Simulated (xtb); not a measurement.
Input for xtb:
```
$ xtb mol.xyz --gfn 1 --chrg 1 --uhf 1 --alpb ch2cl2 --json

# file mol.xyz
6

B     -1.21961572    -0.11677720    -0.41183083
H     -1.80459620    -0.74642387     0.41794862
H     -1.50198454     0.91246040    -0.94860716
H     -1.63352169    -0.78347058    -1.31279656
O      1.23323874     0.14363075     0.44744548
C      0.19537852     0.00871234     0.05384089
```

**Question.** Estimate the partial charges in atom order that GFN1-xTB with ALPB(ch2cl2) in xtb returns for this input.

**Answer.** B1 0.15, H2 0.13, H3 0.13, H4 0.21, O5 -0.16, C6 0.54

**Question.** Predict the total energy from GFN1-xTB with ALPB(ch2cl2).

**Answer.** -9.2501 Eh
